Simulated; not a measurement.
At IV, configuration [Kr] 4d10 4f14 5s2 5p5 5d10 6s2 6p3 (not the ground configuration). Calculated with a radial shooting solver on a logarithmic mesh with Libxc functionals: non-relativistic Kohn-Sham, PBE, spin-polarised, spherical densities, point nucleus; open shells are filled with parallel spins first (spin-orbit coupling, left out, can overturn this in heavy ions); relativity is left out, which matters for an element this heavy.

Normalised radial functions P(r) = r R(r), r in bohr:

```
   r/bohr * 5p up, o 5d down, + 6s down (the largest magnitude, 1.12, reaches the edge; | marks zero, & curves that meet)
 0.003053                             &+
 0.004779                             o*+
  0.00748                             o*+
  0.01171                             o +*
  0.01832                             |&   *
  0.02868                            +| o     *
  0.04453                         +   |   o   *
   0.0697                           + |*      o
   0.1091                   *         |   +     o
   0.1708                      *      |o  +
   0.2673                o      +     |            *
   0.4183                     o    +  |        *
   0.6547       *                     |          +     o
    1.025  *                          +                          o
    1.604          +         *        |             o
    2.511              +             *|  o
    3.898                          +  &
    6.101                             &
```

5p up: eigenvalue -146.99 eV, 3 radial nodes at r = 0.0720, 0.202, 0.481 bohr, <r> = 0.925 bohr, 90 % of the charge inside 1.32 bohr. 5d down: eigenvalue -79.583 eV, 2 radial nodes at r = 0.177, 0.492 bohr, <r> = 1.08 bohr, 90 % of the charge inside 1.58 bohr. 6s down: eigenvalue -42.412 eV, 5 radial nodes at r = 0.0226, 0.0840, 0.208, 0.459, 1.03 bohr, <r> = 1.99 bohr, 90 % of the charge inside 2.83 bohr.

Time and hardware: the calculation behind this took 0.23 s (wall time) on one thread (processor not recorded).
